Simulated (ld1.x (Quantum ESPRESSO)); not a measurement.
What one change does to a pseudopotential (uranium (U), TM)

```json
{
  "Element": "uranium",
  "Generator": "ld1.x (Quantum ESPRESSO) 7.5",
  "Type": "norm-conserving Troullier–Martins (Kleinman–Bylander form)",
  "Functional": "PBE",
  "Relativity": "fully relativistic",
  "Frozen core": "[Xe] 4f14 5d10 6s2",
  "Valence charge": "12",
  "Reference configuration": "5f3 6p6 6d2 7s1 7p0",
  "Partial waves": "6p (bound): rc 2.55 bohr; 6d (bound): rc 2.95 bohr; 5f (bound): rc 1.25 bohr; 7s (bound): rc 2.80 bohr",
  "Local potential": "the s channel",
  "Core correction": "none"
}
```

Open shells are filled in proportion to 2j + 1 (rel_dist='average').

All-electron outer shells of the reference configuration (PBE, scalar-relativistic, ld1.x):

```json
{"shell": "5d", "level (eV)": "-98.17", "outermost node (bohr)": "0.43", "outermost maximum (bohr)": "0.80"}
{"shell": "6s", "level (eV)": "-47.00", "outermost node (bohr)": "0.78", "outermost maximum (bohr)": "1.35"}
{"shell": "6p", "level (eV)": "-22.46", "outermost node (bohr)": "0.89", "outermost maximum (bohr)": "1.61"}
{"shell": "7s", "level (eV)": "-3.91", "outermost node (bohr)": "1.75", "outermost maximum (bohr)": "3.50"}
{"shell": "5f", "level (eV)": "-2.55", "outermost node (bohr)": "0.44", "outermost maximum (bohr)": "1.05"}
{"shell": "6d", "level (eV)": "-1.87", "outermost node (bohr)": "1.07", "outermost maximum (bohr)": "2.44"}
{"shell": "7p", "level (eV)": "-1.03", "outermost node (bohr)": "2.23", "outermost maximum (bohr)": "5.16"}
```

Change: local potential the d channel.

Cutoffs: the cutoffs (Ry, on a coarse ladder) from which the occupation-weighted sum of valence levels, in a spherical-Bessel basis at the reference potential, stays within 10 and 1 mRy of its value at 400 Ry; they do not see the model core or the augmentation charge, which bear on the density cutoff. Errors are all-electron minus pseudo energies relative to the spin-unpolarised reference configuration.

Task: What does the change do?

Result: A bound ghost appears in s, which as a rule spoils a file; the miss of the reference levels goes from 0.00 to 0.28 eV; the number of tests that count goes from 7 to 5; of the 5 tests that both files solve, the error grows in 2 and shrinks in 2 by more than 15 % and 0.3 meV (median size 4.6 → 17.8 meV). In the separable form a ghost depends on how the local part lies against the semilocal potential of the channel, so the choice of the local part can create or remove one. In the changed file the local d channel has no projectors, so it cannot carry the spin–orbit splitting, and the file is wrong for that shell.

| quantity | base | changed |
| --- | --- | --- |
| bound ghosts | none | s |
| largest miss of a reference level, eV | 0.00 | 0.28 |
| tests counted (converged, no solver errors) | 7 of 7 | 5 of 7 |
| error for 5f3 6p6 6d1 7s2 7p0, meV [ΔE -1.97 eV] | -4.6 | +4.3 |
| error for 5f3 6p6 6d1 7s1 7p0, meV [ΔE 4.75 eV] | +3.3 | -5.8 |
| error for 5f3 6p6 6d1 7s0 7p0, meV [ΔE 16.80 eV] | -2.9 | +18 |
| error for 5f3 6p6 6d1 7s1 7p1, meV [ΔE 1.16 eV] | -258 | +56 |
| error for 5f3 6p6 6d1 7s0 7p1, meV [ΔE 8.65 eV] | -435 | +99 |
| s: phases at 3.19 bohr within 0.05 rad from the reference energy up to (Ry; the scan ends near 5) | 0.0 | 0.0 |
| p1/2: phases at 3.19 bohr within 0.05 rad from the reference energy up to (Ry; the scan ends near 5) | -0.7 | 0.2 |
| p3/2: phases at 3.19 bohr within 0.05 rad from the reference energy up to (Ry; the scan ends near 5) | -0.1 | 0.4 |
| d3/2: phases at 3.19 bohr within 0.05 rad from the reference energy up to (Ry; the scan ends near 5) | 1.7 | n/a |
| d5/2: phases at 3.19 bohr within 0.05 rad from the reference energy up to (Ry; the scan ends near 5) | 1.9 | n/a |
| f5/2: phases at 3.19 bohr within 0.05 rad from the reference energy up to (Ry; the scan ends near 5) | 0.3 | 1.0 |
| f7/2: phases at 3.19 bohr within 0.05 rad from the reference energy up to (Ry; the scan ends near 5) | 0.3 | 1.0 |

Changed file: Tests not counted: 5f4 6p6 6d0 7s2 7p0 (solver errors, printed error -918 eV); 5f2 6p6 6d2 7s2 7p0 (pseudo-atom not self-consistent, printed error -228 meV). A true bound ghost makes a file unfit for plane-wave use even where its test errors are small: the radial tests pick states by their node count and pass the ghost by. Where a test does run into it, the solver fails or the error is huge.

The phases are scanned on a grid, which can step over a narrow ghost, so a range of agreement may be shorter than given.

Time and hardware: of two timed runs behind this, the shorter needed 3.7 s of wall time and the longer 4.4 s, on one thread (processor not recorded).
